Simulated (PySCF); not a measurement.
**Distorted geometries of ThS2**

ThS2 (singlet). PySCF 2.14.0, RKS PBE, Th Stuttgart RSC 1997 with ECP60, S def2-SVP; non-relativistic Hamiltonian with scalar-relativistic core potentials where named; density fitting; no spin-orbit coupling. Relaxed geometry:

```xyz
3

Th    0.0658   -0.7705    0.0000
S    -0.0512    0.6000    1.9829
S    -0.0512    0.6000   -1.9829
```

Order these distorted geometries by energy above the relaxed one, lowest first.
A.
```xyz
3

Th    0.0738   -0.7591   -0.0413
S    -0.0241    0.5868    2.0358
S    -0.0864    0.6019   -1.9944
```
B.
```xyz
3

Th    0.0600   -0.7291   -0.1072
S    -0.0143    0.3598    1.9735
S    -0.0824    0.7989   -1.8663
```
C.
```xyz
3

Th   -0.0578   -0.7495    0.1333
S    -0.1076    0.4551    1.9164
S     0.1287    0.7239   -2.0497
```

A (0.04 eV), B (0.13 eV), C (1.25 eV).

Which forces (eV/Å) act in the one that lies 0.13 eV up?


```
Th   0.19 -2.17  0.07
S   -0.05  0.82  1.36
S   -0.14  1.34 -1.43
```
Forces carry noise of the integration grid, about 0.01 to 0.03 eV/Å.

Timing: 5 timed runs behind this (inputs of 3 atoms) took 10 to 77 s of wall time each (median 12 s), on 2 threads of Intel Xeon Platinum 8259CL (Skylake/Cascade Lake). The hosts were shared with other jobs.
